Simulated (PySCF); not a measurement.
# Relativistic terms along the 12-electron series

Hartree-Fock calculated with PySCF 2.14 for the closed shells 1s1/2, 2s1/2, 2p1/2, 2p3/2, 3s1/2, each ion in its own even-tempered s, p basis with a Gaussian nucleus. DC is four-component Dirac-Coulomb; Gaunt and Breit enter at first order (for levels, after relaxing the spinors in their mean field); X2C-1e keeps the bare 1/r₁₂; QED is absent.

Interval 3p3/2 − 3p1/2 (empty levels) in eV:

```json
{"ion": "Si²⁺", "bare X2C-1e": "0.04430", "screened X2C-1e": "0.03796", "DC": "0.03671", "DC+Breit": "0.03469", "bare/DC+Breit": "1.277", "screened/DC+Breit": "1.094"}
{"ion": "Ca⁸⁺", "bare X2C-1e": "0.6319", "screened X2C-1e": "0.5683", "DC": "0.5594", "DC+Breit": "0.5391", "bare/DC+Breit": "1.172", "screened/DC+Breit": "1.054"}
{"ion": "Fe¹⁴⁺", "bare X2C-1e": "2.666", "screened X2C-1e": "2.459", "DC": "2.434", "DC+Breit": "2.367", "bare/DC+Breit": "1.126", "screened/DC+Breit": "1.039"}
{"ion": "Se²²⁺", "bare X2C-1e": "10.11", "screened X2C-1e": "9.503", "DC": "9.443", "DC+Breit": "9.247", "bare/DC+Breit": "1.093", "screened/DC+Breit": "1.028"}
{"ion": "Tc³¹⁺", "bare X2C-1e": "30.67", "screened X2C-1e": "29.20", "DC": "29.09", "DC+Breit": "28.60", "bare/DC+Breit": "1.072", "screened/DC+Breit": "1.021"}
{"ion": "I⁴¹⁺", "bare X2C-1e": "80.72", "screened X2C-1e": "77.53", "DC": "77.38", "DC+Breit": "76.32", "bare/DC+Breit": "1.058", "screened/DC+Breit": "1.016"}
{"ion": "Pr⁴⁷⁺", "bare X2C-1e": "132.4", "screened X2C-1e": "127.6", "DC": "127.5", "DC+Breit": "125.9", "bare/DC+Breit": "1.052", "screened/DC+Breit": "1.014"}
{"ion": "Dy⁵⁴⁺", "bare X2C-1e": "222.5", "screened X2C-1e": "215.2", "DC": "215.2", "DC+Breit": "212.7", "bare/DC+Breit": "1.046", "screened/DC+Breit": "1.012"}
{"ion": "Au⁶⁷⁺", "bare X2C-1e": "519.0", "screened X2C-1e": "504.2", "DC": "505.0", "DC+Breit": "499.9", "bare/DC+Breit": "1.038", "screened/DC+Breit": "1.009"}
{"ion": "Pa⁷⁹⁺", "bare X2C-1e": "1036", "screened X2C-1e": "1009", "DC": "1012", "DC+Breit": "1002", "bare/DC+Breit": "1.033", "screened/DC+Breit": "1.006"}
```

The bare one-electron operator overshoots most at low Z (ratio 1.28 for Si²⁺, 1.03 for Pa⁷⁹⁺), because the two-electron spin-orbit terms, set mainly by the inner electrons, fall against the nuclear term as σ/Z; here (ratio − 1) × Z is 3.9 for the first ion and 3.0 for the last. From Z = 20 to 91 the DC+Breit interval grows as Z to the power 4.97.

Time and hardware: 10 timed runs behind this took 2 to 4 min of wall time each (median 3.4 min), on one thread of various AMD EPYC and Arm Neoverse processors. The hosts were shared with other jobs, which can slow a run.
